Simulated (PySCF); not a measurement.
Match the calculated data to a structure.

All candidates are C6H8F4.

* Dipole: 0.58 D [B3LYP/def2-SVPD]
* Rotational structure: rotational constants A, B, C: 2.673, 0.820, 0.798 GHz [PBE0-D3(BJ)/def2-SVP]
* 13C NMR: chemical shifts (computed TMS as zero) by class: 136.0 (1 C), 92.4 (1 C), 36.7 (2 C), 29.8 (1 C), 25.7 (1 C) ppm [GIAO CAM-B3LYP/pcSseg-1]
* NMR, other nuclei: isotropic shieldings of nuclei other than C and H, by class: 266 (3 F), 322 (1 F) ppm [GIAO CAM-B3LYP/pcSseg-1]
* Polarisability: 72.1 au [B3LYP/def2-SVPD]
* Triplet: lowest triplet excitation (Tamm–Dancoff): 8.05 eV [TDA B3LYP/def2-SVPD]
* UV, first state: lowest singlet excitation: 8.20 eV (151 nm, f = 0.047) [TDDFT B3LYP/def2-SVPD]

Electronic properties: PySCF, gas phase, density fitting. Levels stand in brackets. Geometry: PBE0-D3(BJ)/def2-SVP; no solvent, vibrations or thermal averaging. NMR classes are plain means over equivalent atoms (diastereotopic ones count apart unless rotation or inversion swaps them), as if these changed places fast.

Question: Which candidate is it?
A. `FC/C=C/CCC(F)(F)F`
B. `C/C=C(/CF)CC(F)(F)F`
C. `C[C@]1(F)C[C@@H](C(F)(F)F)C1`
D. `FC(F)[C@H]1[C@H](F)CC[C@@H]1F`
E. `C[C@]1(F)C[C@H](C(F)(F)F)C1`

Answer: E. It is `C[C@]1(F)C[C@H](C(F)(F)F)C1`. Numbering: `[CH3:1][C@:2]1([F:3])[CH2:4][C@H:5]([C:6]([F:7])([F:8])[F:9])[CH2:10]1`. Its formula, C6H8F4, gives 1 degree of unsaturation: 1 ring and 0 π bonds in the structure found. 6 carbons fall into 5 classes; from least to most shielded: CF3 carbon [C6] (136.0 ppm), sp3 C–F carbon [C2] (92.4 ppm), four-membered-ring carbon [C4/C10] (36.7 ppm, 2 C), four-membered-ring carbon [C5] (29.8 ppm), methyl carbon [C1] (25.7 ppm). The other shieldings belong to: 266 ppm, fluorine of a CF3 group [F7/F8/F9]; 322 ppm, alkyl fluorine [F3]. The optimised geometry has point group Cs and is an asymmetric top.

The others, at the same levels:
- `FC/C=C/CCC(F)(F)F` fails: it has 6 carbon classes against 5; its computed 13C shifts are 139.0 (1 C), 136.5 (1 C), 133.8 (1 C), 83.9 (1 C), 39.0 (1 C), 29.1 (1 C) ppm, lowest singlet excitation is 6.80 eV (182 nm, f = 0.007) (against 8.20 eV) and lowest triplet excitation (Tamm–Dancoff) is 4.41 eV (against 8.05 eV).
- `C[C@]1(F)C[C@@H](C(F)(F)F)C1` fails: its computed 13C shifts are 134.2 (1 C), 87.7 (1 C), 37.2 (2 C), 30.2 (1 C), 25.7 (1 C) ppm, smallest rotational constant is 0.735 GHz (against 0.798 GHz) and dipole moment is 2.58 D (against 0.58 D).
- `C/C=C(/CF)CC(F)(F)F` fails: it has 6 carbon classes against 5; its computed 13C shifts are 143.3 (1 C), 138.3 (1 C), 134.1 (1 C), 89.5 (1 C), 32.3 (1 C), 16.2 (1 C) ppm, lowest singlet excitation is 6.77 eV (183 nm, f = 0.149) (against 8.20 eV) and lowest triplet excitation (Tamm–Dancoff) is 4.24 eV (against 8.05 eV).
- `FC(F)[C@H]1[C@H](F)CC[C@@H]1F` fails: it has 4 carbon classes against 5; its computed 13C shifts are 120.4 (1 C), 95.1 (2 C), 61.7 (1 C), 33.5 (2 C) ppm, lowest singlet excitation is 8.57 eV (145 nm, f = 0.012) (against 8.20 eV) and lowest triplet excitation (Tamm–Dancoff) is 8.37 eV (against 8.05 eV).

Each candidate is one conformer, not necessarily the lowest. Dipoles, sizes and rotational constants follow the conformer. The torsions of the flexible species, by atom-mapped SMILES:
- `[CH3:1][C@:2]1([F:3])[CH2:4][C@H:5]([C:6]([F:7])([F:8])[F:9])[CH2:10]1`: C4–C5–C6–F7 68°
- `[F:1][CH2:2]/[CH:3]=[CH:4]/[CH2:5][CH2:6][C:7]([F:8])([F:9])[F:10]`: F1–C2–C3–C4 1°, C3–C4–C5–C6 119°, C4–C5–C6–C7 179°, C5–C6–C7–F8 60°
- `[CH3:1][C@:2]1([F:3])[CH2:4][C@@H:5]([C:6]([F:7])([F:8])[F:9])[CH2:10]1`: C4–C5–C6–F7 -67°
- `[CH3:1]/[CH:2]=[C:3](/[CH2:4][F:5])[CH2:6][C:7]([F:8])([F:9])[F:10]`: C2–C3–C4–F5 128°, C2–C3–C6–C7 90°, C3–C6–C7–F8 178°

The conformers of `FC(F)[C@H]1[C@H](F)CC[C@@H]1F` aren't listed.

Wall-clock times with 18 atoms in the input: CAM-B3LYP/pcSseg-1 NMR shielding (5 runs), 33 to 88 s each; PBE0-D3(BJ)/def2-SVP geometry optimisation (2 runs), 1.7 to 5.4 min each; TDDFT B3LYP/def2-SVPD (5 runs), 4.2 to 12 min each. They ran on one thread of Arm Neoverse N1 or Intel Xeon 6975P-C. Each time covers all that its run computed. The hosts were shared, so the times are rough.
